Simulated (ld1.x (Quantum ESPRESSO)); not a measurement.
An odd input for ld1.x (Quantum ESPRESSO) 7.5 (Am (Z = 95))

Command:

```bash
ld1.x < Am.in > Am.out
```

Input:

```
&input
   title='Am', zed=95., rel=1, dft='PBE', iswitch=3, dx=0.002,
   config='[Rn] 5f6 6d1 7s2 7p0',
   nld=3, rlderiv=4.55, eminld=-2.0, emaxld=5.0, deld=0.02
 /
 &inputp
   pseudotype=2, tm=.true., lloc=2,
   nlcc=.true., new_core_ps=.true., rcore=2.95,
   file_pseudopw='Am.UPF', file_wfcaegen='ae.wfc', file_wfcncgen='nc.wfc', file_beta='beta', file_chi='chi'
 /
3
7S  1  0   2.00   0.00  3.60  3.60  0.0
7P  2  1   0.00   0.00  4.20  4.20  0.0
6D  3  2   1.00   0.00  3.15  3.15  0.0
 &test
   configts(1)='6d1 7s2 7p0'
 /
```

This is an input that runs to its end, with one change: mesh step dx=0.002. The unchanged file is no sound one. Note: ghost state, extra bound levels that the all-electron valence spectrum of the same l lacks: s at -11.6 eV. A true bound ghost makes a file unfit for plane-wave use.

Q: How does the run end?

A: The program refuses the input: "do_mesh: ndmx is too small".

```
Program LD1 v.7.5

 %%%%%%%%%%%%%%%%%%%%%%%%%%%%%%%%%%%%%%%%%%%%%%%%%%%%%%%%%%%%%%%%%%%%%%%%%%%%%%
     Error in routine do_mesh (1):
     ndmx is too small
 %%%%%%%%%%%%%%%%%%%%%%%%%%%%%%%%%%%%%%%%%%%%%%%%%%%%%%%%%%%%%%%%%%%%%%%%%%%%%%

     stopping ...
```
